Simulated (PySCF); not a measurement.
F$_{2}$O$_{2}$W, triplet, at a GFN2-xTB geometry (such geometries of metal compounds can be far from the true shape) (an excited spin state: tungsten(VI) is d⁰, so the ground state is expected to be a closed-shell singlet) (core potentials on W).

Here is a job for PySCF.
```python
from pyscf import gto, scf, dft

mol = gto.Mole()
mol.atom = '''
    W     0.089280   -0.019613    0.030487
    O     1.286755   -0.836465   -0.908916
    O     0.705121    0.398882    1.589099
    F    -1.136500    1.410216   -0.036564
    F    -1.368138   -0.859988   -0.818717
'''
mol.basis = 'def2-tzvpd'
mol.ecp = {'W': 'def2-tzvpd'}
mol.charge = 0
mol.spin = 2
mol.verbose = 3
mol.build()

mf = dft.UKS(mol)
mf.xc = 'b3lyp'
mf = mf.density_fit(auxbasis='def2-universal-jkfit')
mf.kernel()
mf.analyze()
```

Q: What total energy does DF-B3LYP/def2-TZVPD (PySCF) give?

A: -417.4827 Eh

Q: Predict the HOMO energy from DF-B3LYP/def2-TZVPD.

A: -7.50 eV (the highest occupied α level; an empty β level lies slightly below it, a sign that this triplet isn't the ground state)

Q: What nuclear repulsion energy does DF-B3LYP/def2-TZVPD give?

A: 220.0313 Eh

Q: What is the computed number of basis functions (DF-B3LYP/def2-TZVPD)?

A: 203

Q: What is the computed dipole moment (DF-B3LYP/def2-TZVPD)?

A: 1.63 D

Q: What is the computed <S^2> (DF-B3LYP/def2-TZVPD)?

A: 2.029

These values belong to the state on which the SCF converged, which isn't shown to be the lowest triplet.
